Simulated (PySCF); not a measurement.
# Es⁺: excitation energy

Es⁺ [Rn] 5f11 7s1 (high-spin determinant) → Es⁺ [Rn] 5f10 7s2 (high-spin determinant), as a difference of total energies. All numbers are calculated (PySCF 2.14, scalar relativity by spin-free X2C-1e, in cc-pVDZ-X2C (9s8p6d4f1g, 100 functions)). Correlated levels: valence: [Xe] 4f14 5d10 frozen; valence and next inner shell: [Kr] 4d10 4f14 frozen. The calculations carry no spin-orbit coupling.

| method | excitation energy (eV) |
| --- | --- |
| UHF | 0.531 |
| LDA | 3.072 |
| PBE | 3.011 |
| PBE0 | 2.556 |
| r2SCAN | 2.873 |
| MP2 (valence) | 2.378 |
| SCS-MP2 (valence) | 2.174 |
| MP2 (valence and next inner shell) | 2.324 |
| SCS-MP2 (valence and next inner shell) | 2.047 |

Question: How much does correlation contribute at MP2 (valence and next inner shell)?

Answer: 2.324 − (0.531) = 1.793 eV, measured against UHF.

A first-order spin-orbit estimate (lowest level to lowest level, LS coupling) adds -0.100 eV.

One determinant can mix LS terms or lose the atom's symmetry, so its energy needn't be that of a pure term.
